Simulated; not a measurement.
Two isomers of CH6FNSSi: A = `N[SiH2]C(F)S`, B = `CS[SiH](N)F`.

Computed with an electronic-structure code on PBE0-D4/def2-TZVP structures; ΔE is electronic, products minus reactants. CCSD(T)/CBS is the MP2 limit (def2-TZVPP, def2-QZVPP) plus CCSD(T) − MP2 in def2-TZVPP, frozen cores. DFT in def2-TZVPP. B3LYP here is the variant with VWN-RPA as its local correlation; programs differ in this. Each species was taken in one conformer, which may not be the lowest.

Q: Which isomer does CCSD(T)/CBS put lower? Give the gap. (An estimate is asked.)

A: the program gave: B, by 75.1 kcal/mol.

Q: Give E(B) − E(A) in kcal/mol with B3LYP, B3LYP-D4, CCSD(T)/def2-TZVPP, HF/def2-TZVPP, r2SCAN-D4, MP2/def2-TZVPP, PBE0-D4. (An estimate is asked.)

A: the program gave: B3LYP -72.6, B3LYP-D4 -72.4, CCSD(T)/def2-TZVPP -73.8, HF/def2-TZVPP -77.4, r2SCAN-D4 -73.6, MP2/def2-TZVPP -76.9, PBE0-D4 -72.2. None reverses the order clearly.

Largest T1 diagnostic: 0.012.

From PBE to PBE0 (25 % exact exchange), in def2-TZVPP and without D4, E(B) − E(A) moves by −2.8 kcal/mol.

Wall times of runs on species here (11 atoms): PBE0-D4/def2-TZVPP single point (2 runs), 1.9 to 3.6 s each; CCSD(T)/def2-TZVPP single point (2 runs), 42 s to 3.3 min each. They ran on 4 threads of Arm Neoverse V1 or Intel Xeon 6975P-C. The hosts were shared, so the times are rough. The program was a development build.
